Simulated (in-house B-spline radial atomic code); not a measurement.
Successive ionisation energies of hassium; each step leads to the configuration of the next row (after the last: [Xe] 4f14 5d1). Dirac energy differences include first-order Breit, QED and recoil terms. NIST's values go from ground level to ground level; the uncertainty of those that are theory runs from under 0.1 % in few-electron ions to several per cent in heavy many-electron ones. Computed with an all-electron radial atomic-structure program (B-spline basis): Dirac-Hartree-Fock, average of the configuration, finite nuclei.

```
  ion  configuration  ionisation energy (eV)  tabulated value (eV)    tabulated kind  computed minus tabulated (eV)  highest orbital  largest mean radius (bohr)
Hs34+  [Xe] 4f14 5d6                  1153.1                  1140  tabulated theory                           13.1            5d5/2                     0.57177
Hs35+  [Xe] 4f14 5d5                  1193.5                  1180  tabulated theory                           13.5            5d5/2                     0.56806
Hs36+  [Xe] 4f14 5d4                  1234.3                  1253  tabulated theory                          -18.7            5d5/2                     0.56441
Hs37+  [Xe] 4f14 5d3                  1275.5                  1294  tabulated theory                          -18.5            5d5/2                     0.56083
Hs38+  [Xe] 4f14 5d2                  1317.0                  1338  tabulated theory                          -21.0            5d5/2                      0.5573
```

Where a p, d or f electron is removed, the computed value is a mean over both j, so it misses the tabulated one by a part of the spin-orbit splitting; averaging over terms and missing correlation add to the gap, relatively most at low charge.

Timing: 6 timed runs behind this needed 0.99 to 1.2 s of wall time each (median 1.2 s), on one thread (processor not recorded).
